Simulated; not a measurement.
The numbers below are computed, except where a source is named.
Polarisability of neutral mendelevium, [Rn] 5f13 7s2, at imaginary frequency. Code: a radial shooting solver on a logarithmic mesh with Libxc functionals. Model: scalar-relativistic Kohn-Sham, LDA (Slater exchange, VWN5 correlation), spin-unpolarised, spherical densities, finite nucleus; Fermi nuclear charge, rms radius 5.89 fm (estimated from 0.836 A^(1/3) + 0.57 fm). Response by self-consistent Sternheimer equations with the Hartree and adiabatic LDA kernel, the relativistic mass of each level held fixed and spin-orbit coupling left out.

w (hartree),alpha1(iw) (bohr^3)
0.00266,105.1
0.0143,104.2
0.0360,99.50
0.0697,87.03
0.118,66.93
0.186,45.67
0.280,29.14
0.413,18.36
0.605,11.79
0.892,7.690
1.35,4.914
2.12,2.904
3.59,1.476
6.94,0.5661
17.5,0.1254

Static values: alpha1 = 105.1 bohr^3 (15.58 angstrom^3; uncoupled 184.0). C6 = 1417, triple-dipole C9 = 104400 atomic units. One-pole (London) frequency 4 C6 / (3 alpha1^2) = 0.171 hartree, against 0.158 for minus the highest occupied eigenvalue. Recommended static value: 109 bohr^3 (Schwerdtfeger and Nagle, 2023 table).

Beside tabulated values, note that spin-unpolarised runs miss the spin-polarisation part of the exchange energy of open shells.

Run time: the run behind this needed 1 s (wall time) on one thread (processor not recorded).
